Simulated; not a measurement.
Reactions of `O=C(O)[SeH]`.

Program: an electronic-structure code. Geometries: PBE0-D4/def2-TZVP. ΔE: electronic, gas phase. CBS: MP2 limit from def2 TZ/QZ plus the TZ coupled-cluster correction, frozen cores. This one scheme is used for every species, atoms too. No spin–orbit coupling; open shells (•) take unrestricted orbitals. Spin–orbit coupling would lower the free atoms: a little for C, O; clearly for Se. Bonds to Ge, Se are less sure, by a few kJ/mol each and by 10 to 20 or more in all where they break to atoms, as the def2 sets lack core-valence functions. Scalar relativity is left out up to krypton. Each species was taken in one conformer, which may not be the lowest.

Order these by ΔE at CCSD(T)/CBS, lowest first. (Best estimate.)
A. `O=C(O)[SeH]` + H₂S → `O=C(S)[SeH]` + H₂O
B. `O=C(O)[SeH]` + `C=C[SiH2][SiH2]O` → `O[SiH2][SiH2][SeH]` + `C=CC(=O)O`
C. `O=C(O)[SeH]` + `O[SiH3]` → `O=C([SeH])O[SiH3]` + H₂O
D. `O=C(O)[SeH]` + `[BH2][AlH][OH]` → `[OH][AlH][BH][SeH]` + `O=CO`
E. `O=C(O)[SeH]` + `CC=N` → `C/C=N/C(=O)O` + H₂Se
F. `O=C(O)[SeH]` → `O=[C]O`• + `[SeH]`•
G. `O=C(O)[SeH]` → C• + 2 H• + 2 O• + Se•
H. `O=C(O)[SeH]` + `[F][GeH]([F])[Cl]` → `[F][Ge]([F])([Cl])[SeH]` + `O=CO`

D (-33.9 kcal/mol), B (-22.1 kcal/mol), H (-19.5 kcal/mol), E (-3.7 kcal/mol), C (+0.2 kcal/mol), A (+6.0 kcal/mol), F (+73.9 kcal/mol), G (+546.4 kcal/mol).

Largest T1 diagnostic: 0.022, for `O=[C]O`•.

Wall times of runs on species here (2 to 13 atoms): PBE0-D4/def2-TZVP relaxation (19 runs), 0.6 to 65 s each; PBE0-D4/def2-TZVP vibrational analysis (16 runs), 0.8 s to 2.7 min each. They ran on 2 to 4 threads of various AMD EPYC, Arm Neoverse and Intel Xeon processors (where recorded). Some hosts were shared, and the program was a development build.
